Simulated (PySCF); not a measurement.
CdCl (SMILES [Cl][Cd]), doublet, at a GFN2-xTB geometry (such geometries of metal compounds can be far from the true shape) (the spin is typed, not shown lowest) (all electrons, no relativity).

PySCF was given this input:
```python
from pyscf import gto, scf, dft

mol = gto.Mole()
mol.atom = '''
    Cd   -0.00000000   -0.00000000   -0.63633937
    Cl    0.00000000    0.00000000    1.79672293
'''
mol.basis = '3-21g'
mol.spin = 1
mol.verbose = 4
mol.build()

mf = dft.UKS(mol)
mf.xc = 'm062x'
mf.kernel()
mf.analyze()
```

Q: What number of basis functions does M062X/3-21G (PySCF) give?

A: 49

Q: What is the computed HOMO energy (M062X/3-21G)?

A: -7.09 eV

Q: Estimate the dipole moment that M062X/3-21G returns for this input.

A: 4.49 D

Q: Give the total energy at the level M062X/3-21G.

A: -5900.6207 Eh

These values belong to the state on which the SCF converged, which isn't shown to be the lowest.
